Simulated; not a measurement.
Input (B3LYP/def2-TZVPD):

Input:
```yaml
crystal:
  periodic: [false, false, false]
  atoms:
    - {symbol: Al, position_ang: [-0.00000000, -0.00000000, -1.15422869]}
    - {symbol: Cl, position_ang: [0.00000000, 0.00000000, 0.88264547]}
basis:
  gaussian:
    orbitals: def2-TZVPD
hamiltonian:
  xc: {name: B3LYP}
total_charge: 1
magnetization: {spin_polarized: true, initial_magnetization: 1}
output: {forces: true}
```

End of the output:

```
integrals: 0.02 GiB planned
576 factors; their error is unknown
mean field: 0.28 GiB planned
mean field evaluation 1: about -19106.8757 eV, gradient 3.4e1 eV
mean field evaluation 2: about -19059.3544 eV, gradient 8.6e1 eV
mean field evaluation 4: about -19113.1457 eV, gradient 5.3e0 eV
mean field evaluation 8: about -19113.3391 eV, gradient 6.6e-2 eV
mean field evaluation 16: about -19113.3391 eV, gradient 4.2e-6 eV
mean field -19113.33908799 eV, -702.4022559970 hartree, gradient 4.1e-6 eV, S^2 0.752104; 0 other end points of the search recorded, 0 dependent functions left out
the calculation of the forces begins
reference -19113.33928664 eV, -702.4022632972 hartree; 15, 14 occupied and 74, 75 virtual orbitals, 576 factors
Total energy: -19113.33928664 eV, -702.4022632972 hartree
Atom 0 at    -0.000000    -0.000000    -1.154229 Å, force    -0.000000    -0.000000     0.004477 eV/Å
Atom 1 at     0.000000     0.000000     0.882645 Å, force     0.000000     0.000000    -0.004477 eV/Å
Dipole moment:    -0.000000    -0.000000    -1.167883 e Å
```
